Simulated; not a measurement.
Cu4C4Cl4O4⁺, that is [CuCl(CO)]4 cubane with one electron fewer. Total charge 1; doublet. Geometry r2SCAN-D4/def2-SVP, that of the neutral singlet; atoms count from 1.

```xyz
16

Cu    1.318    0.399   -1.349
C     2.563    0.771   -2.617
O     3.347    1.005   -3.411
Cl    0.768   -1.889   -0.864
Cu    0.808   -1.063    1.391
C     1.563   -2.063    2.704
O     2.034   -2.693    3.531
Cl    1.672    1.126    0.912
Cu   -0.669    1.642    0.752
C    -1.295    3.191    1.458
O    -1.686    4.167    1.901
Cl   -0.925    1.218   -1.599
Cu   -1.455   -0.984   -0.796
C    -2.831   -1.899   -1.546
O    -3.700   -2.467   -2.018
Cl   -1.513   -0.461    1.548
```

Single mean-field runs in def2-TZVP are fitted with def2-universal-jkfit.

**Question.** Estimate the Mulliken populations from the PBE0/def2-TZVP orbitals of the program.

**Answer.** 
```csv
atom,charge (e),spin (α − β),d electrons
Cu1,0.39,0.14,9.62
C2,0.07,0.01,–
O3,0.05,0.00,–
Cl4,-0.26,0.11,–
Cu5,0.39,0.13,9.62
C6,0.07,0.01,–
O7,0.05,0.00,–
Cl8,-0.26,0.10,–
Cu9,0.39,0.14,9.62
C10,0.07,0.01,–
O11,0.06,0.00,–
Cl12,-0.26,0.10,–
Cu13,0.39,0.14,9.62
C14,0.07,0.01,–
O15,0.05,0.00,–
Cl16,-0.26,0.10,–
```
Mulliken values depend strongly on the basis.

**Question.** Where does the spin sit?

**Answer.** Summed by element: Cu 0.55, C 0.04, O -0.01, Cl 0.42, of 1 unpaired in all. Largest on single atoms: Cu9 0.14, Cu13 0.14, Cu1 0.14.

**Question.** And the Mayer bond orders between heavy atoms (over 0.3)?

**Answer.** Cu1–C2 0.77 (1.81 Å); Cu1–Cl4 0.40 (2.40 Å); Cu1–Cl8 0.40 (2.40 Å); Cu1–Cl12 0.40 (2.40 Å); Cl4–Cu5 0.40 (2.40 Å); Cl4–Cu13 0.40 (2.40 Å); Cu5–C6 0.77 (1.81 Å); Cu5–Cl8 0.40 (2.40 Å); Cu5–Cl16 0.40 (2.40 Å); Cl8–Cu9 0.40 (2.40 Å); Cu9–C10 0.77 (1.81 Å); Cu9–Cl12 0.40 (2.40 Å); Cu9–Cl16 0.40 (2.40 Å); Cl12–Cu13 0.40 (2.40 Å); Cu13–C14 0.77 (1.81 Å); Cu13–Cl16 0.40 (2.40 Å); C2–O3 2.44 (1.14 Å); C6–O7 2.44 (1.14 Å); C10–O11 2.44 (1.14 Å); C14–O15 2.44 (1.14 Å).
